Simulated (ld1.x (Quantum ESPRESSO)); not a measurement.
# Debugging a pseudopotential input (lutetium, ld1.x (Quantum ESPRESSO) 7.5)

Command:

```bash
ld1.x < Lu.in > Lu.out
```

Input:

```
&input
   title='Lu', zed=71., rel=1, dft='PBESOL', iswitch=3,
   config='[Xe] 4f14 5d1 6s2 6p0',
   nld=4, rlderiv=2.85, eminld=-6.0, emaxld=5.0, deld=0.02
 /
 &inputp
   pseudotype=3, zval=4.0, lpaw=.true., tm=.true., lloc=-2, rcloc=1.75,
   nlcc=.true., new_core_ps=.true., rcore=1.00,
   which_augfun='PSQ', rmatch_augfun_nc=.true.,
   file_pseudopw='Lu.UPF', file_wfcaegen='ae.wfc', file_wfcncgen='nc.wfc', file_beta='beta', file_chi='chi', file_wfcusgen='us.wfc'
 /
8
5S  1  0   2.00   0.00  1.50  1.75  0.0
6S  2  0   2.00   0.00  1.50  1.75  0.0
5P  2  1   6.00   0.00  2.30  2.60  0.0
6P  3  1   0.00   0.00  2.30  2.60  0.0
5D  3  2   1.00   0.00  2.00  2.60  0.0
5D  3  2   0.00   3.20  2.00  2.60  0.0
4F  4  3  14.00   0.00  0.90  1.25  0.0
4F  4  3   0.00  -0.35  0.90  1.25  0.0
 &test
   configts(1)='4f14 5s2 5p6 5d1 6s2 6p0'
 /
```

Output:

```
Program LD1 v.7.5

 %%%%%%%%%%%%%%%%%%%%%%%%%%%%%%%%%%%%%%%%%%%%%%%%%%%%%%%%%%%%%%%%%%%%%%%%%%%%%%
     Error in routine ld1_readin (1):
     supplied (  4.00) and calculated ( 25.00) valence charge do not match
 %%%%%%%%%%%%%%%%%%%%%%%%%%%%%%%%%%%%%%%%%%%%%%%%%%%%%%%%%%%%%%%%%%%%%%%%%%%%%%

     stopping ...
```

Question: This input was made by a single change from one that runs to its end. What was changed?

Answer: The change: valence charge typed as zval=4.0. The program refuses the input: "ld1_readin: supplied (  4.00) and calculated ( 25.00) valence charge do not match".
